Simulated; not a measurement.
Results of a calculation; reference values are marked as such.
Problem. All-electron atom: Fm VII in [Rn] 5f8. Code: a radial shooting solver on a logarithmic mesh with Libxc functionals. Model: scalar-relativistic Kohn-Sham, PBEsol, spin-unpolarised, spherical densities, point nucleus. Some entries of the table are withheld. Estimate them.

orbital,occ.,eigenvalue (hartree),r(max) (bohr)
1s,2,-5256.566,(1)
2s,2,-1018.364,0.04215
2p,6,(2),0.03708
3s,2,-266.2196,0.1202
3p,6,-211.4557,0.1253
3d,10,(3),0.1029
4s,2,-73.40549,0.2665
4p,6,-55.60591,0.2895
4d,10,-39.97945,0.2920
4f,14,-24.17779,0.2495
5s,2,-19.39284,0.5418
5p,6,-13.66098,0.6074
5d,10,-8.26501,0.6753
6s,2,(4),1.111
6p,6,-3.64568,1.317
5f,8,-3.25683,0.7997

Solution. 
(1) 1s r(max) (bohr): 0.006889
(2) 2p eigenvalue (hartree): -816.9852
(3) 3d eigenvalue (hartree): -170.4299
(4) 6s eigenvalue (hartree): -5.15165

Run time: the run behind this took 0.15 s of wall time on one thread (processor not recorded).
